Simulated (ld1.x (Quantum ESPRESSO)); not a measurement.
Ac (Z = 89): TM pseudisation with LDA (PZ), scalar-relativistic reference atom.

| Property | Result |
| --- | --- |
| Element | actinium (Ac) |
| Generator | ld1.x (Quantum ESPRESSO) 7.5 |
| Type | norm-conserving Troullier–Martins (Kleinman–Bylander form) |
| Functional | LDA (PZ) |
| Relativity | scalar-relativistic |
| Frozen core | [Xe] 4f14 5d10 |
| Valence charge | 11 |
| Reference configuration | 6s2 6p6 6d2 7s1 7p0 |
| Partial waves | 6s (bound): rc 2.60 bohr; 6p (bound): rc 2.05 bohr; 5f channel at 0.25 Ry: rc 2.95 bohr; 6d (bound): rc 3.25 bohr |
| Local potential | the d channel |
| Core correction | a·sin(br)/r model core inside 1.45 bohr |

Occupied shells without a wave of their own: 7s. They enter only through the test configuration that unscreens the potential, and ld1.x also counts them in the model core charge.

All-electron outer shells of the reference configuration (LDA (PZ), scalar-relativistic, ld1.x):

```csv
shell,level (eV),outermost node (bohr),outermost maximum (bohr)
5p,-174.30,0.43,0.75
5d,-79.37,0.45,0.86
6s,-40.03,0.83,1.45
6p,-19.53,0.95,1.75
7s,-3.82,1.90,3.76
6d,-1.98,1.17,2.72
7p,-1.15,2.41,5.40
```

Task: Estimate the cutoffs (Ry, on a coarse ladder) from which the occupation-weighted sum of valence levels, in a spherical-Bessel basis at the reference potential, stays within 10 and 1 mRy of its value at 400 Ry.

Result: 35 Ry and 50 Ry.

Task: Does the potential have ghost states?

Result: No extra level below or beside the all-electron valence levels (s, p, f, d tested). The logarithmic derivative shows an extra or strongly shifted pseudo pole above the reference energy (f near 2.11 Ry).

Task: Which valence shell sets the plane-wave cutoff?

Result: 6p: its level needs 40 Ry to come within 1 mRy, against 25 Ry for 6s.

Task: Tests: 6s2 6p6 6d1 7s2 7p0; 6s2 6p6 6d1 7s1 7p0; 6s2 6p6 6d1 7s0 7p0; 6s1 6p6 6d1 7s2 7p0; 6s2 6p6 6d1.5 7s1.5 7p0; 6s2 6p6 6d1 7s0 7p2; 6s2 6p6 6d1 7s1.5 7p0. Which has the largest error in its energy relative to the reference configuration, and how large is it?

Result: 6s2 6p6 6d1 7s0 7p0, with -1685 meV (all-electron minus pseudo) on +16.21 eV.

ld1.x takes every shell without a wave as core, so the model core holds the 7s electrons as well and exchange and correlation see them twice. This cancels in the reference configuration, but the file is broken for other ones, and its errors say nothing about a proper core correction.

Timing: the calculation behind this needed 3 s (wall time) on one thread (processor not recorded).
